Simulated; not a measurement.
Isolated molecules relaxed with PBE0-D4/def2-TZVP; ΔE leaves out vibrations. CBS: MP2 limit from def2 TZ/QZ plus the TZ coupled-cluster correction, frozen cores. This one scheme is used for every species. DFT in def2-TZVPP. B3LYP here is the variant with VWN-RPA as its local correlation; programs differ in this. Each species was taken in one conformer, which may not be the lowest.

Reaction (substitution at a C–C bond): `C[Si](C)(F)CC[SiH](F)F` + `BO` → `BOC[SiH](F)F` + `C[Si](C)(C)F`

`C[Si](C)(F)CC[SiH](F)F`:

Cartesian coordinates in Å:
```
C 0.484 1.242 -1.603
Si 0.996 0.273 -0.104
C 2.529 0.955 0.696
F 1.325 -1.232 -0.587
C -0.385 0.112 1.150
C -1.761 -0.318 0.621
Si -1.855 -1.952 -0.252
F -1.433 -1.790 -1.778
F -3.378 -2.419 -0.267
H 1.313 1.332 -2.309
H 0.168 2.252 -1.328
H -0.343 0.752 -2.121
H 2.372 1.985 1.026
H 2.817 0.362 1.568
H 3.366 0.951 -0.006
H -0.476 1.073 1.671
H -0.035 -0.597 1.910
H -2.161 0.431 -0.073
H -2.485 -0.371 1.443
H -1.056 -3.042 0.345
```

`BO`:

Z-matrix (Å, degrees):
```
B
O 1 1.348
H 1 1.196 2 116.8
H 1 1.202 2 120.7 3 -180.0
H 2 0.961 1 113.5 3 180.0
```

`BOC[SiH](F)F`:

```xyz
11

B    -0.261   -1.833   -1.005
O    -0.541   -0.524   -0.901
C    -0.634    0.136    0.356
Si    0.716    1.425    0.473
F     0.650    2.074    1.921
F     0.457    2.581   -0.579
H    -0.098   -2.493   -0.013
H    -0.188   -2.279   -2.111
H    -0.550   -0.580    1.183
H    -1.618    0.612    0.428
H     2.068    0.881    0.245
```

`C[Si](C)(C)F`:

Cartesian coordinates in Å:
```
C 1.558 -0.857 -0.090
Si -0.080 -0.042 -0.424
C -1.465 -0.888 0.487
C -0.028 1.780 -0.050
F -0.379 -0.198 -2.002
H 1.532 -1.917 -0.356
H 1.819 -0.785 0.970
H 2.357 -0.384 -0.665
H -1.518 -1.948 0.224
H -2.429 -0.432 0.247
H -1.319 -0.817 1.568
H 0.171 1.953 1.011
H -0.978 2.259 -0.296
H 0.759 2.276 -0.624
```

(1) Is it downhill or uphill in electronic energy at CCSD(T)/CBS, and by how much? (Best estimate.)

(2) What do these levels give: B3LYP-D4, PBE0, CCSD(T)/def2-TZVPP, MP2/def2-QZVPP, SCS-MP2/def2-QZVPP, HF/CBS(def2)? (Best estimate.)

Largest T1 diagnostic among the species: 0.014.

## Answers

(1) Computed: Uphill: ΔE = +0.55 eV.

(2) The program gave: B3LYP-D4 0.50, PBE0 0.47, CCSD(T)/def2-TZVPP 0.54, MP2/def2-QZVPP 0.61, SCS-MP2/def2-QZVPP 0.53, HF/CBS(def2) 0.34 eV.

From PBE to PBE0 (25 % exact exchange), in def2-TZVPP and without D4, ΔE moves by +0.04 eV. The D4 term adds +0.14 eV with B3LYP and +0.08 eV with PBE0; it sums over pairs of atoms, weighted by their polarisabilities, and B3LYP, whose exchange is more repulsive, gets the larger term. In def2-TZVPP, CCSD(T) changes the Hartree–Fock value by +0.19 eV (the triples alone add +0.02 eV) and MP2 changes it by +0.25 eV.

Wall-clock times of runs on species here (5 to 20 atoms): PBE0-D4/def2-TZVPP single point (4 runs), 0.65 to 3.5 s each on 2 to 6 threads, plus one NVIDIA H100 GPU for one of the runs; B3LYP-D4/def2-TZVPP single point (4 runs), 0.85 to 6 s each on 2 to 6 threads, plus one NVIDIA H100 GPU for one of the runs; PBE0-D4/def2-TZVP relaxation (4 runs), 3.9 to 29 s each on 2 to 6 threads, plus one NVIDIA H100 GPU for one of the runs; CCSD(T)/def2-QZVPP single point, 37 s on 2 threads; CCSD(T)/def2-TZVPP single point (4 runs), 2.5 s to 4.2 min each on 2 to 6 threads, plus one NVIDIA H100 GPU for one of the runs; PBE0-D4/def2-TZVP vibrational analysis (2 runs), 13 s to 3.1 min each on 2 to 4 threads. They ran on AMD EPYC 7B13 or Intel Xeon Platinum 8488C (where recorded). Some hosts and some GPUs were shared with other jobs. The program was a development build.
